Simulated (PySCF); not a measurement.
Several orderings of computed values.

All species are isolated and taken at one optimised geometry, non-relativistic unless stated; the electronic structure was computed with PySCF and density fitting.

The conformers computed, where there is a choice (atom-mapped SMILES and torsion angles):
- `[CH3:1][NH:2][C@@:3]([CH3:4])([CH2:5][NH2:6])[SiH2:7][CH3:8]`: C1–N2–C3–C4 -48°, N2–C3–C5–N6 73°, N2–C3–Si7–C8 -163°, H–N6–C5–C3 -63°, H–N6–C5–C3 178°
- `[F:1][Si@@H:2]1[CH2:3][CH2:4][C@@H:5]1[CH:6]1[SiH2:7][SiH2:8][SiH2:9]1`: C4–C5–C6–Si7 -54°
- `[CH3:1][S:2](=[O:3])(=[O:4])[CH2:5][C:6]#[C:7][SiH2:8][SiH3:9]`: C1–S2–C5–C6 -55°
- `[CH2:1]=[CH:2]/[C:3](=[CH:4]/[F:5])[SiH2:6][SiH2:7][SiH2:8][SiH3:9]`: C1–C2–C3–C4 -164°, C2–C3–Si6–Si7 -95°, C3–Si6–Si7–Si8 -61°, Si6–Si7–Si8–Si9 -62°
- `[F:1][Si@@H:2]1[CH2:3][CH2:4][C@H:5]1[CH:6]1[SiH2:7][SiH2:8][SiH2:9]1`: C4–C5–C6–Si7 54°
- `[CH3:1][CH2:2]/[CH:3]=[CH:4]/[Si@H:5]([SiH3:6])[PH2:7]`: C1–C2–C3–C4 -123°, C3–C4–Si5–Si6 -8°, H–P7–Si5–C4 77°, H–P7–Si5–C4 170°
- `[CH3:1][C:2](=[S:3])[SiH2:4][NH2+:5]`: C1–C2–Si4–N5 34°, H–N5–Si4–C2 -94°, H–N5–Si4–C2 100°

The conformers of `CC(=O)O[C@@H]([SiH2]P)[SiH2]C=O`, `CS[Si@@H]1CC[Si@H](C=O)O1`, `C/C=C/[Si@@H]1C[SiH2][SiH2][Si@H]1F` and `C=CCOC(=O)[SiH2]S[SiH3]` aren't listed.

(1) Rank by HOMO energy, highest first (PBE0/pcSseg-1 at GFN2-xTB geometries).
A. `F[Si@@H]1CC[C@@H]1C1[SiH2][SiH2][SiH2]1`
B. `CC(=O)O[C@@H]([SiH2]P)[SiH2]C=O`
C. `[Si@H]1(C=O)CC[Si@@H](SC)O1`
D. `CS(CC#C[SiH2][SiH3])(=O)=O`
E. `CN[C@@](C)(CN)[SiH2]C`
F. `C/C=C/[Si@@H]1C[SiH2][SiH2][Si@H]1F`

(2) By how much do the two ends of that ranking differ?

(3) Rank by HOMO–LUMO gap, lowest first (PBE0/pcSseg-1 at GFN2-xTB geometries).
A. `CS[Si@@H]1CC[Si@H](C=O)O1`
B. `CC/C=C/[Si@H]([SiH3])P`
C. `CN[C@@](C)(CN)[SiH2]C`
D. `C=CCOC(=O)[SiH2]S[SiH3]`
E. `C/C=C/[Si@@H]1C[SiH2][SiH2][Si@H]1F`
F. `C=C/C(=C/F)[SiH2][SiH2][SiH2][SiH3]`
G. `F[Si@@H]1CC[C@H]1C1[SiH2][SiH2][SiH2]1`

(4) Rank by smallest rotational constant, lowest first (GFN2-xTB).
A. `CC(=S)[SiH2][NH2+]` [radical]
B. `CN[C@@](C)(CN)[SiH2]C`
C. `F[Si@@H]1CC[C@H]1C1[SiH2][SiH2][SiH2]1`
D. `C(/[Si@@H](P)[SiH3])=C\CC`
E. `C=C/C(=C/F)[SiH2][SiH2][SiH2][SiH3]`
F. `F[Si@@H]1CC[C@@H]1C1[SiH2][SiH2][SiH2]1`

Results:

(1) E (-6.29 eV), B (-6.47 eV), C (-6.97 eV), F (-7.18 eV), A (-7.47 eV), D (-7.93 eV).

(2) By 1.64 eV, between `CN[C@@](C)(CN)[SiH2]C` and `CS(=O)(=O)CC#C[SiH2][SiH3]`.

(3) A (5.37 eV), E (5.70 eV), F (5.90 eV), D (6.34 eV), G (6.55 eV), B (6.81 eV), C (7.50 eV).

(4) E (0.401 GHz), C (0.470 GHz), D (0.548 GHz), F (0.601 GHz), B (1.063 GHz), A (1.486 GHz).

Cost: 11 timed runs behind this (inputs of 12 to 24 atoms) needed 33 s to 2.7 min of wall time each (median 1.9 min), on one thread of various Arm Neoverse and Intel Xeon processors. The hosts were shared with other jobs, which can slow a run.
